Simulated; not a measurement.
All-electron atom: Sm in [Xe] 4f6 6s2 (the NIST ground configuration). Method: Dirac Kohn-Sham, RPBE, spin-unpolarised, spherical densities, finite nucleus; open shells are shared between the two j in proportion to 2j + 1; Fermi nuclear charge, rms radius 5.0819 fm; computed with a radial shooting solver on a logarithmic mesh with Libxc functionals.

Radial electron density D(r) = 4 pi r^2 rho(r):

r (bohr),D(r) (e/bohr)
0.002794,18.36
0.003817,28.20
0.005215,41.38
0.007124,57.04
0.009656,72.02
0.01319,82.38
0.01802,83.40
0.02462,76.94
0.03363,74.73
0.04558,87.76
0.06227,106.4
0.08508,102.7
0.1162,83.07
0.1575,87.32
0.2152,93.06
0.294,57.82
0.4016,38.07
0.5487,45.25
0.7436,31.07
1.016,14.84
1.388,9.651
1.896,4.975
2.59,1.644
3.511,0.7740
4.796,0.4656
6.552,0.1499
8.951,0.02237
12.23,0.001051

D(r) has 4 maxima, at r = 0.0159, 0.0702, 0.195, 0.540 bohr, and minima at 0.0306, 0.129, 0.389 bohr, inside which lie 2.01, 11.18, 29.18 electrons.

The calculation behind this took 0.2 s of wall time on one thread (processor not recorded).
